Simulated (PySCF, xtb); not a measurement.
Se(OMe)(SeH) (CH₄OSe₂), SMILES CO[Se][SeH].

Coordinates come from a PBE0-D3(BJ)/def2-SVP optimisation. This is a generated structure with no PubChem entry under its InChIKey; it may be hypothetical. One conformer was computed; it need not be the lowest.

These are C-PCM-PBE0/def2-SVP (PySCF) values and carry that method's errors.

The values are the electrostatic part of the solvation free energy, E(continuum) − E(gas) at the gas-phase geometry, in a cavity of scaled van der Waals radii (PySCF's table); cavitation and dispersion terms are not included. In vacuum the orbital gap is 5.54 eV. The dipole moment in vacuum is 2.02 D.

Computed values in water (ε = 78.36), diethylether (ε = 4.24), acetone (ε = 20.49):
```tsv
solvent	ε	ΔG(elec) (kcal/mol)	dipole (D)	gap (eV)
water	78.36	-3.7	2.77	5.63
diethylether	4.24	-2.7	2.56	5.60
acetone	20.49	-3.5	2.74	5.62
```

For comparison, GFN2-xTB/ALPB(water) (xtb, at the GFN2-xTB geometry, all terms of that model) gives -1.4 kcal/mol.
